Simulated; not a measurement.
Two isomers of C4H7Br: A = `C[C@H]1C[C@@H]1Br`, B = `C/C=C(\C)Br`.

Isolated molecules relaxed with PBE0-D4/def2-TZVP; ΔE leaves out vibrations. CBS: MP2 limit from def2 TZ/QZ plus the TZ coupled-cluster correction, frozen cores. Functionals use def2-TZVPP. For Br outer-core shells are correlated without core-valence functions, which leaves a few kJ/mol of doubt a bond. Scalar relativity is left out up to krypton.

A:

Z-matrix (Å, degrees):
```
C
C 1 1.501
H 1 1.093 2 111.0
H 1 1.093 2 111.2 3 -120.2
H 1 1.093 2 110.9 3 119.6
C 2 1.505 1 121.0 3 -35.4
C 2 1.488 1 119.8 3 35.1
H 2 1.085 1 115.4 3 179.0
H 6 1.082 2 117.9 1 -144.0
H 6 1.085 2 118.6 1 2.2
Br 7 1.912 2 120.3 1 139.8
H 7 1.082 2 118.7 1 -1.6
```

B:

```xyz
12

C    -0.771    1.381   -0.530
C    -0.690   -0.093   -0.736
C     0.101   -0.933   -0.080
C     1.082   -0.647    0.998
Br    0.019   -2.785   -0.532
H    -1.789    1.671   -0.251
H    -0.095    1.744    0.243
H    -0.537    1.910   -1.459
H    -1.344   -0.504   -1.498
H     2.086   -0.960    0.699
H     0.829   -1.200    1.906
H     1.109    0.417    1.237
```

(1) Which is lower in electronic energy at CCSD(T)/CBS, and by how much? (An estimate is asked.)

(2) Give E(B) − E(A) in kcal/mol with CCSD(T)/def2-TZVPP, MP2/def2-TZVPP, r2SCAN-D4, PBE-D4, HF/def2-TZVPP, CCSD/def2-TZVPP, B2PLYP. (Estimate.)

Largest T1 diagnostic: 0.009.

Answers

(1) The program gave: B, by 9.4 kcal/mol.

(2) The calculation gave: CCSD(T)/def2-TZVPP -9.1, MP2/def2-TZVPP -7.4, r2SCAN-D4 -8.5, PBE-D4 -8.6, HF/def2-TZVPP -9.6, CCSD/def2-TZVPP -8.5, B2PLYP -10.1. None reverses the order clearly.

From PBE to PBE0 (25 % exact exchange), in def2-TZVPP and without D4, E(B) − E(A) moves by +2.0 kcal/mol.

Wall-clock times of runs on species here (12 atoms): PBE-D4/def2-TZVPP single point (2 runs), 3.3 to 5.5 s each; PBE0-D4/def2-TZVPP single point (2 runs), 4.1 to 8 s each; r2SCAN-D4/def2-TZVPP single point (2 runs), 6.5 to 8.5 s each; PBE0-D4/def2-TZVP relaxation (2 runs), 26 to 36 s each; CCSD(T)/def2-TZVPP single point (2 runs), 5.3 to 6.3 min each. They ran on 4 threads of Arm Neoverse V1 or Intel Xeon Platinum 8175M. The hosts were shared with other jobs. The program was a development build.
